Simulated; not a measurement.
A geometry optimisation was started from the structure below. InOCl, start shape: bent 150.

```xyz
3

In     0.1908     0.0000    -0.3881
O      2.0772     0.0000     0.1174
Cl    -2.2680     0.0000     0.2707
```
Charge 0, spin multiplicity 1.

Question: Does this structure survive relaxation with PBE/def2-TZVP with def2 ECPs, restricted as run, and what comes out?

Answer: After 6 energy evaluations the energy has fallen by 58.5 kJ/mol and the intended bonds are there, in a shape that is linear. The end point (C∞v): minimum.

Final distances In1–O2 1.844 Å, In1–Cl3 2.291 Å; angles at In1 180°.

Bonds are judged by distance (1.2 times the sum of covalent radii, 1.32 for bridging hydrogen, 1.5 where pieces are held stiffly; atoms across a flat four-ring of two O, N, S or halogen bridges, and doubly bridged s-block atoms, are not joined).
